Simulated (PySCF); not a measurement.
Ga(Cl)3(SH2) (Cl3GaH2S), SMILES S.[Cl][Ga]([Cl])[Cl] (of its parts, which are bonded in the computed structure), neutral, multiplicity 1.

Coordinates come from a ωB97X-D3(BJ)/def2-SVP optimisation. A frequency run showed that this geometry is not a minimum. The structure was generated by enumeration; whether it is a known compound was not checked.

These are ωB97X-D3(BJ)/def2-SVP (PySCF) values and carry that method's errors.

Frequencies are harmonic and unscaled.

```json
[
 {"mode": "1", "ν (cm⁻¹)": "30i", "IR (km/mol)": "18.4", "Raman (Å⁴/amu)": "0.9", "depolarisation": "0.75", "moving atoms (share of kinetic energy)": "H 87 %, Cl 9 %"},
 {"mode": "2", "ν (cm⁻¹)": "85", "IR (km/mol)": "1.5", "Raman (Å⁴/amu)": "0.6", "depolarisation": "0.75", "moving atoms (share of kinetic energy)": "Cl 47 %, S 40 %, H 9 %"},
 {"mode": "3", "ν (cm⁻¹)": "86", "IR (km/mol)": "1.9", "Raman (Å⁴/amu)": "0.6", "depolarisation": "0.75", "moving atoms (share of kinetic energy)": "Cl 46 %, S 39 %, H 11 %"},
 {"mode": "4", "ν (cm⁻¹)": "125", "IR (km/mol)": "8.1", "Raman (Å⁴/amu)": "2.0", "depolarisation": "0.75", "moving atoms (share of kinetic energy)": "Cl 81 %, Ga 18 %"},
 {"mode": "5", "ν (cm⁻¹)": "126", "IR (km/mol)": "6.9", "Raman (Å⁴/amu)": "1.9", "depolarisation": "0.74", "moving atoms (share of kinetic energy)": "Cl 77 %, Ga 20 %"},
 {"mode": "6", "ν (cm⁻¹)": "145", "IR (km/mol)": "29.3", "Raman (Å⁴/amu)": "1.3", "depolarisation": "0.67", "moving atoms (share of kinetic energy)": "Cl 52 %, Ga 31 %, S 16 %"},
 {"mode": "7", "ν (cm⁻¹)": "223", "IR (km/mol)": "26.1", "Raman (Å⁴/amu)": "1.2", "depolarisation": "0.03", "moving atoms (share of kinetic energy)": "S 63 %, Ga 33 %"},
 {"mode": "8", "ν (cm⁻¹)": "377", "IR (km/mol)": "9.8", "Raman (Å⁴/amu)": "10.7", "depolarisation": "0.03", "moving atoms (share of kinetic energy)": "Cl 97 %"},
 {"mode": "9", "ν (cm⁻¹)": "452", "IR (km/mol)": "75.5", "Raman (Å⁴/amu)": "3.2", "depolarisation": "0.75", "moving atoms (share of kinetic energy)": "Cl 57 %, Ga 36 %"},
 {"mode": "10", "ν (cm⁻¹)": "463", "IR (km/mol)": "78.4", "Raman (Å⁴/amu)": "2.9", "depolarisation": "0.75", "moving atoms (share of kinetic energy)": "Cl 58 %, Ga 39 %"},
 {"mode": "11", "ν (cm⁻¹)": "505", "IR (km/mol)": "45.5", "Raman (Å⁴/amu)": "4.6", "depolarisation": "0.75", "moving atoms (share of kinetic energy)": "H 83 %, S 8 %"},
 {"mode": "12", "ν (cm⁻¹)": "548", "IR (km/mol)": "3.3", "Raman (Å⁴/amu)": "9.7", "depolarisation": "0.75", "moving atoms (share of kinetic energy)": "H 93 %"},
 {"mode": "13", "ν (cm⁻¹)": "1191", "IR (km/mol)": "0.8", "Raman (Å⁴/amu)": "13.9", "depolarisation": "0.72", "moving atoms (share of kinetic energy)": "H 97 %"},
 {"mode": "14", "ν (cm⁻¹)": "2748", "IR (km/mol)": "16.0", "Raman (Å⁴/amu)": "103.8", "depolarisation": "0.11", "moving atoms (share of kinetic energy)": "H 97 %"},
 {"mode": "15", "ν (cm⁻¹)": "2767", "IR (km/mol)": "13.1", "Raman (Å⁴/amu)": "72.7", "depolarisation": "0.75", "moving atoms (share of kinetic energy)": "H 97 %"}
]
```
